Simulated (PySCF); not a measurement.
C₄H₈OSi. Atoms are numbered in the order given.

```xyz
14

C      0.5226     1.7332    -0.7280
C      0.4533     0.6083     0.0019
Si     1.9277    -0.5617     0.0878
C     -0.8153     0.2573     0.7605
C     -1.6802    -0.7226    -0.0150
O     -2.8499    -0.5576    -0.2442
H     -0.3161     2.4385    -0.7788
H      1.4179     2.0005    -1.2978
H      1.5437    -1.9307    -0.3706
H      3.0307    -0.0410    -0.7670
H      2.3924    -0.6823     1.5025
H     -0.5673    -0.2248     1.7257
H     -1.4284     1.1463     0.9738
H     -1.1438    -1.6386    -0.3797
```

Geometry optimised at B3LYP-D3(BJ)/def2-SVP. This is a generated structure with no PubChem entry under its InChIKey; it may be hypothetical. Other conformers were not sampled.

The numbers are results of PBE/def2-TZVP (PySCF), not measurements.

ESP charges are fitted to the potential on shells at 1.4 to 2.0 van der Waals radii. Atomic charges (e):

```
atom  Mulliken  meta-Löwdin  ESP fit    IAO  Löwdin
----  --------  -----------  -------  -----  ------
C1       -0.29        -0.24    -0.49  -0.29   -0.18
C2       -0.01        -0.19     0.16  -0.24   -0.31
Si3       0.12         0.41     0.05   0.55    0.28
C4       -0.12        -0.25    -0.31  -0.32   -0.24
C5        0.03         0.27     0.47   0.26   -0.30
O6       -0.21        -0.35    -0.43  -0.36    0.15
H7        0.12         0.12     0.20   0.15    0.13
H8        0.13         0.13     0.19   0.15    0.13
H9       -0.02        -0.08    -0.03  -0.11   -0.03
H10      -0.02        -0.07    -0.01  -0.10   -0.02
H11      -0.02        -0.08    -0.03  -0.11   -0.03
H12       0.12         0.14     0.12   0.16    0.16
H13       0.11         0.13     0.12   0.16    0.15
H14       0.07         0.07    -0.01   0.09    0.11
```

**Question.** Give the Mayer and Wiberg (Löwdin basis) orders of the bonds. (The exact figures need the calculation; the answer reports its results.)

**Answer.** 
```json
[
 {"bond": "C1–C2", "Mayer": "1.86", "Wiberg": "2.06"},
 {"bond": "C2–Si3", "Mayer": "1.00", "Wiberg": "1.08"},
 {"bond": "C2–C4", "Mayer": "0.91", "Wiberg": "1.18"},
 {"bond": "C4–C5", "Mayer": "0.92", "Wiberg": "1.23"},
 {"bond": "C5–O6", "Mayer": "2.18", "Wiberg": "2.80"},
 {"bond": "C1–H7", "Mayer": "0.93", "Wiberg": "0.88"},
 {"bond": "C1–H8", "Mayer": "0.95", "Wiberg": "0.88"},
 {"bond": "Si3–H9", "Mayer": "0.93", "Wiberg": "0.94"},
 {"bond": "Si3–H10", "Mayer": "0.95", "Wiberg": "0.94"},
 {"bond": "Si3–H11", "Mayer": "0.93", "Wiberg": "0.94"},
 {"bond": "C4–H12", "Mayer": "0.92", "Wiberg": "0.81"},
 {"bond": "C4–H13", "Mayer": "0.92", "Wiberg": "0.82"},
 {"bond": "C5–H14", "Mayer": "0.95", "Wiberg": "0.86"}
]
```
